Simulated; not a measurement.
All-electron atom: neutral radon in [Rn].

Method: non-relativistic Kohn-Sham, BLYP, spin-unpolarised, spherical densities, point nucleus; relativity is left out, which matters for an element this heavy; computed with a radial shooting solver on a logarithmic mesh with Libxc functionals.

Energy parts (eV):
part                       energy
total                  -595153.14
kinetic                 595042.99
electron-nucleus      -1414415.11
Hartree                 234888.73
exchange-correlation    -10669.75

Orbitals (lengths in bohr, moments of r in powers of bohr; <r^-3> diverges for s and p1/2):
orbital  occ.  eigenvalue (eV)   <1/r>      <r^2>       <r^4>  <r^-3>
1s          2        -87268.77   85.45  0.0004134   4.304e-07       -
2s          2        -14881.58   20.20   0.006385  0.00006819       -
2p          6        -14359.81   20.24   0.004697  0.00004245   22780
3s          2        -3630.726   7.895    0.03893    0.002248       -
3p          6        -3379.503   7.856    0.03565    0.001966    5070
3d         10        -2910.182   7.799    0.02718    0.001277   914.4
4s          2        -850.6185   3.518     0.1802     0.04632       -
4p          6        -737.9940   3.436     0.1826     0.04861    1256
4d         10        -529.0831   3.272     0.1856     0.05336   204.7
4f         14        -243.0032   2.996     0.1881     0.06512   49.48
5s          2        -160.0695   1.561     0.8255      0.9658       -
5p          6        -119.6923   1.464     0.9280       1.249   263.2
5d         10         -51.6608   1.233      1.290       2.617   32.58
6s          2         -16.6602  0.6072      4.989       37.68       -
6p          6          -7.6308  0.5014      7.402       90.21   29.00

The highest occupied level is 6p at -7.631 eV. The density falls to 0.001 e/bohr^3 at r = 4.66 bohr. The electron density at the nucleus is 4.58e+05 e/bohr^3.

Cost: the calculation behind this took 0.13 s of wall time on one thread (processor not recorded).
